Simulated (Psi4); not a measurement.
The Psi4 input:
```
memory 2 GB

molecule {
-1 1
  C     0.06838840   -0.34344719    1.28001260
  N    -0.02031578    0.57728452    0.03028326
  C    -0.01464409   -0.23244926   -1.15661628
  H     0.07446949    0.42980237    2.12358233
  H    -1.00128293   -0.74920637    1.34561699
  H     0.85112316    1.11606852    0.04720825
  H     0.82050456   -0.96673735   -1.22449252
  H     0.01871469    0.39617056   -2.06419785
  H    -0.94378425   -0.81171072   -1.18007793
}

set basis 3-21g

energy('ccsd')
print_variables()
```

Task: Predict the total energy from CCSD/3-21G (Psi4 1.11).

Result: -133.0929 Eh

Task: Predict the number of basis functions from CCSD/3-21G.

Result: 39

Task: What coupled-cluster correlation energy (without the perturbative part) does CCSD/3-21G give?

Result: -0.3289 Eh

Task: Give the nuclear repulsion energy at the level CCSD/3-21G.

Result: 75.8102 Eh

Task: Predict the MP2 correlation energy from CCSD/3-21G.

Result: -0.2933 Eh

A gas-phase anion may not be bound at this level; its values then depend on the basis.
